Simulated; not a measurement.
Consider the ligand exchange at the Si–C bond: `B[SiH2][SiH](C)F` + NH₃ → `B[SiH2][SiH](N)F` + CH₄.

Computed with an electronic-structure code on PBE0-D4/def2-TZVP structures; ΔE is electronic, products minus reactants. CCSD(T)/CBS adds triple-zeta CCSD(T) − MP2 to the extrapolated MP2 energy (def2 sets, frozen cores). This one scheme is used for every species. DFT in def2-TZVPP. One conformer a species, not always the lowest.

Q: Is it downhill or uphill in electronic energy at CCSD(T)/CBS, and by how much? (Estimate.)

A: the program gave: Downhill: ΔE = -0.70 eV.

Q: What do these levels give: BLYP, r2SCAN0, BHLYP, HF/def2-TZVPP, SCS-MP2/def2-TZVPP, MP2/CBS(def2)? (An estimate is asked.)

A: Computed: BLYP -0.72, r2SCAN0 -0.72, BHLYP -0.76, HF/def2-TZVPP -0.76, SCS-MP2/def2-TZVPP -0.73, MP2/CBS(def2) -0.73 eV.

Q: What do rigid-rotor, harmonic-oscillator terms from PBE0-D4/def2-TZVP frequencies (298.15 K, 1 bar) make of the CCSD(T)/CBS value? (Estimate.)

A: the program gave: ΔZPE = 0.00 eV, ΔH = -0.71 eV, ΔS = -14 J/(mol·K), ΔG = -0.66 eV. Modes under 50 cm⁻¹ make the entropy rough.

Largest T1 diagnostic among the species: 0.014.

In def2-TZVPP, CCSD(T) changes the Hartree–Fock value by +0.06 eV (the triples alone add +0.00 eV) and MP2 changes it by +0.04 eV. Leaving LDA and LC-ωPBE aside and taking each functional with its dispersion term where it has one, the values, not all of them listed here, spread over 0.10 eV, from CAM-B3LYP-D4 to revPBE-D4. LDA lies −0.06 eV from PBE without D4. From BLYP to BHLYP (50 % exact exchange), in def2-TZVPP and without D4, ΔE moves by −0.04 eV.

Wall-clock times of runs on species here (4 to 13 atoms): revPBE-D4/def2-TZVPP single point (4 runs), 0.25 to 2.9 s each; CAM-B3LYP-D4/def2-TZVPP single point (4 runs), 0.35 to 6 s each; LC-wPBE/def2-TZVPP single point (3 runs), 0.75 to 4.2 s each; CCSD(T)/def2-TZVPP single point (4 runs), 0.55 s to 3.7 min each. They ran on 2 to 4 threads of various AMD EPYC and Intel Xeon processors (where recorded). Some hosts were shared, and the program was a development build.
